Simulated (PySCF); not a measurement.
One of the candidates below gave these computed data.

All candidates are C9H8.

* Dipole: 0.90 D [PBE0/def2-SVPD]
* Triplet: lowest triplet excitation (Tamm–Dancoff): 3.26 eV [TDA PBE0/def2-SVPD]
* Rotational structure: rotational constants A, B, C: 5.443, 0.633, 0.597 GHz [GFN2-xTB]
* UV, first state: lowest singlet excitation: 5.20 eV (238 nm, f = 0.691) [TDDFT PBE0/def2-SVPD]
* Polarisability: 112.4 au [PBE0/def2-SVPD]

Gas-phase values; electronic properties from PySCF, density fitting. Levels stand in brackets. One conformer (not necessarily the lowest) at the GFN2-xTB geometry, without solvent, vibrations or thermal averaging.

Question: Which candidate is it?
A. `C#C/C(C)=C\C#CC=C`
B. `C#C/C=C/[C@@H]1C[C@H]1C#C`
C. `C#CCC1=CC(=C)C1=C`

Answer: B. It is `C#C/C=C/[C@@H]1C[C@H]1C#C`. Numbering: `[CH:1]#[C:2]/[CH:3]=[CH:4]/[C@@H:5]1[CH2:6][C@H:7]1[C:8]#[CH:9]`. Its formula, C9H8, gives 6 degrees of unsaturation: 1 ring and 5 π bonds in the structure found. S1 is mainly HOMO→LUMO (weight 0.93); the largest Löwdin shares of the orbital it empties are 0.19 on a terminal alkyne carbon, 0.17 on an alkene CH carbon, 0.16 on an alkene CH carbon and 0.15 on an alkyne carbon, of the orbital it fills 0.27 on an alkene CH carbon, 0.21 on an alkene CH carbon, 0.15 on a terminal alkyne carbon and 0.12 on an alkyne carbon. The optimised geometry has point group C1 and is an asymmetric top.

The others, at the same levels:
- `C#C/C(C)=C\C#CC=C` fails: its computed lowest singlet excitation is 4.07 eV (304 nm, f = 0.699) (against 5.20 eV), lowest triplet excitation (Tamm–Dancoff) is 2.35 eV (against 3.26 eV) and static isotropic polarisability is 127.4 au (against 112.4 au).
- `C#CCC1=CC(=C)C1=C` fails: its computed lowest singlet excitation is 4.86 eV (255 nm, f = 0.039) (against 5.20 eV), static isotropic polarisability is 107.7 au (against 112.4 au) and rotational constant A is 3.594 GHz (against 5.443 GHz).

Each candidate is one conformer, not necessarily the lowest. The conformers computed, where there is a choice (atom-mapped SMILES and torsion angles):
- `[CH:1]#[C:2]/[CH:3]=[CH:4]/[C@@H:5]1[CH2:6][C@H:7]1[C:8]#[CH:9]`: C3–C4–C5–C6 -150°
- `[CH:1]#[C:2][CH2:3][C:4]1=[CH:5][C:6](=[CH2:7])[C:8]1=[CH2:9]`: C2–C3–C4–C5 0°

Timing: 3 timed runs behind this (TDDFT PBE0/def2-SVPD; inputs of 17 atoms) took 46 s to 2 min of wall time each, on one thread of Arm Neoverse V1 or Intel Xeon at 2.5 GHz. The hosts were shared with other jobs, which can slow a run.
